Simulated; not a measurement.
Program: an electronic-structure code. Geometries: PBE0-D4/def2-TZVP. ΔE: electronic, gas phase. CBS: MP2 limit from def2 TZ/QZ plus the TZ coupled-cluster correction, frozen cores. This one scheme is used for every species. Functionals use def2-TZVPP. B3LYP here is the variant with VWN-RPA as its local correlation; programs differ in this. Each species was taken in one conformer, which may not be the lowest.

Consider the substitution at a C–O bond: `O=COC[SiH3]` + `OCO` → `OCOC[SiH3]` + `O=CO`.

```
             level  ΔE (kJ/mol)
           PBE0-D4          1.6
            B2PLYP          3.9
            r2SCAN          3.1
             B3LYP          4.0
     HF/def2-TZVPP          4.5
CCSD(T)/def2-TZVPP          2.9
     HF/def2-QZVPP          5.0
SCS-MP2/def2-QZVPP          4.3
```

(1) What does CCSD(T)/CBS give? (Estimate.)

Largest T1 diagnostic among the species: 0.016.

## Answers

(1) The program gave: +4.1 kJ/mol. The listed levels differ from it by -2.5, -0.2, -1.0, -0.1, 0.4, -1.2, 0.9, 0.2 kJ/mol.

CCSD(T)/CBS has its own doubt, a few kJ/mol and more with outer-core shells, so smaller differences from it don't rank the levels.

Wall-clock times of runs on species here: CCSD(T)/def2-QZVPP single point (2 runs), 3.1 s to 8 min each. They ran on 2 threads of AMD EPYC or AMD EPYC 7R13, plus one NVIDIA H100 GPU for one of the runs. Shared hosts and GPUs; development build.
